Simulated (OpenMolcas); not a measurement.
# How basis sets differ on SiCNCl2 (SMILES N#C[Si](Cl)Cl)

SiCNCl2 has 5 atoms, charge 0, and is taken as a doublet. SMILES: `N#C[Si](Cl)Cl`. The coordinates come from a PBE0-D4/def2-TZVP relaxation.

Each level gives the dipole moment (D). The values are calculated.

```tsv
level	kind	program	value (D)	CPU time
ROHF/ANO-R0 (sfX2C)	Hartree–Fock	OpenMolcas	1.83	3 s
UHF/STO-3G	Hartree–Fock	OpenMolcas	2.78	3.1 s
UHF/3-21G	Hartree–Fock	OpenMolcas	2.33	4 s
UHF/def2-SVP	Hartree–Fock	OpenMolcas	2.62	9.5 s
```

The values span 1.83 to 2.78 D. Spin contamination of the reference (⟨S²⟩ at least 0.1 too high) touches UHF/STO-3G. Magnitudes only. Sets without polarisation functions give poor dipoles. CPU times are rough (shared hosts, several kinds of processor and program).

Hardware used for the timed runs behind this: one thread of Arm Neoverse V1 or Intel Xeon 6975P-C (Granite Rapids). The machines were shared with other jobs.
